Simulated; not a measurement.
CH$_{3}$AlClFO, SMILES `O[CH2][Al]([F])[Cl]`, 8 atoms. Total charge 0; spin multiplicity 1. All runs use 2 threads of an Arm Neoverse V1 on a shared host. Correlated methods freeze the cores.

**Question.** Give the basis size and wall time and peak host memory of each of these runs. RHF-MP2/def2-QZVPP energy; RKS BLYP-D4/def2-TZVPP energy; RKS ωB97M-V/def2-QZVPP energy; direct RPA on PBE orbitals/def2-TZVPP energy; RKS PBE0-D4/def2-SVP energy; RKS B97M-V/def2-TZVPP energy; RHF-CCSD(T)/def2-TZVPP energy; RKS PBE0-D4/def2-QZVPP energy; RHF-CCSD(T)/def2-SVP energy; RKS ωB97M-V/def2-SVP energy; RKS B3LYP-D4/def2-TZVPP energy and forces; RKS SPW92 (LDA)/def2-TZVPP energy. (Best estimate.)

**Answer.** The program gave: Other jobs shared the machine, so times are rough.

| level | job | functions | wall time | peak host memory (GiB) |
| --- | --- | --- | --- | --- |
| RKS PBE0-D4/def2-SVP | energy | 93 | 1.7 s | 0.4 |
| RKS SPW92 (LDA)/def2-TZVPP | energy | 219 | 1.9 s | 0.26 |
| RKS BLYP-D4/def2-TZVPP | energy | 219 | 3.2 s | 0.26 |
| RHF-CCSD(T)/def2-SVP | energy | 93 | 5.5 s | 0.4 |
| RKS B3LYP-D4/def2-TZVPP | energy and forces | 219 | 7.5 s | 0.56 |
| direct RPA on PBE orbitals/def2-TZVPP | energy | 219 | 8 s | 0.47 |
| RKS ωB97M-V/def2-SVP | energy | 93 | 8.5 s | 0.4 |
| RKS B97M-V/def2-TZVPP | energy | 219 | 14 s | 0.33 |
| RKS PBE0-D4/def2-QZVPP | energy | 401 | 15 s | 1.2 |
| RHF-MP2/def2-QZVPP | energy | 401 | 27 s | 1.8 |
| RKS ωB97M-V/def2-QZVPP | energy | 401 | 30 s | 1.4 |
| RHF-CCSD(T)/def2-TZVPP | energy | 219 | 2.8 min | 3.3 |

B3LYP here is the variant with VWN-RPA as its local correlation; programs differ in this.
